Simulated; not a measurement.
Task: The mean radii <r> (bohr) of the occupied orbitals of an atom or ion are listed with their occupations. Calculated with a radial shooting solver on a logarithmic mesh with Libxc functionals: non-relativistic Kohn-Sham, PBE, spin-polarised, spherical densities, point nucleus.

orbital  occ.      <r>
1s up       1  0.01500

Name the element and its charge. Open shells, if any, are filled with parallel spins first.

Result: Z = 100, fermium, charge +99: Fm99+ in 1s1. The 1s radius gives Z: for a bare nucleus <r> = 1.5/Z, 0.015 bohr for Z = 100, and the self-interaction of the functional makes it slightly larger (0.01500 here). The occupations add up to 1, and the charge is Z minus that.

Time and hardware: the run behind this took 0.02 s of wall time on one thread (processor not recorded).
